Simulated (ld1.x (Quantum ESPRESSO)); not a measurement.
Ni (Z = 28): TM pseudisation with LDA (PZ), scalar-relativistic reference atom.

| Item | Value |
| --- | --- |
| Element | Ni (Z = 28) |
| Generator | ld1.x (Quantum ESPRESSO) 7.5 |
| Type | norm-conserving Troullier–Martins (Kleinman–Bylander form) |
| Functional | LDA (PZ) |
| Relativity | scalar-relativistic |
| Frozen core | [Ne] 3s2 |
| Valence charge | 16 |
| Reference configuration | 3p6 3d8 4s1.75 4p0.25 |
| Partial waves | 3p (bound): rc 0.85 bohr; 3d (bound): rc 1.25 bohr; 4s (bound): rc 2.00 bohr |
| Local potential | the s channel |
| Core correction | Bessel-smoothed model core, default radius (core density twice the valence density) |

Occupied shells without a wave of their own: 4p. They enter only through the test configuration that unscreens the potential, and ld1.x also counts them in the model core charge.

All-electron outer shells of the reference configuration (LDA (PZ), scalar-relativistic, ld1.x):

```
shell  level (eV)  outermost node (bohr)  outermost maximum (bohr)
   2p     -844.67                      –                      0.16
   3s     -111.03                   0.30                      0.64
   3p      -71.78                   0.27                      0.65
   3d       -9.65                      –                      0.63
   4s       -6.21                   0.92                      2.21
   4p       -1.61                   1.00                      3.10
```

(1) Estimate the cutoffs (Ry, on a coarse ladder) from which the occupation-weighted sum of valence levels, in a spherical-Bessel basis at the reference potential, stays within 10 and 1 mRy of its value at 400 Ry.

(2) What does a ghost test show?

## Answers

(1) 160 Ry and 300 Ry.

(2) No extra level below or beside the all-electron valence levels (p, d, s, f tested).

Its largest configuration-test error is +320 meV (3p6 3d7 4s0 4p0). 4 of 9 tests not solved or not reliable. Not counted: 3p6 3d8 4s1 4p1 (solver errors, printed error -522 meV).

ld1.x takes every shell without a wave as core, so the model core holds the 4p electrons as well and exchange and correlation see them twice. This cancels in the reference configuration, but the file is broken for other ones, and its errors say nothing about a proper core correction.

Timing: the run behind this took 2 s of wall time on one thread (processor not recorded).
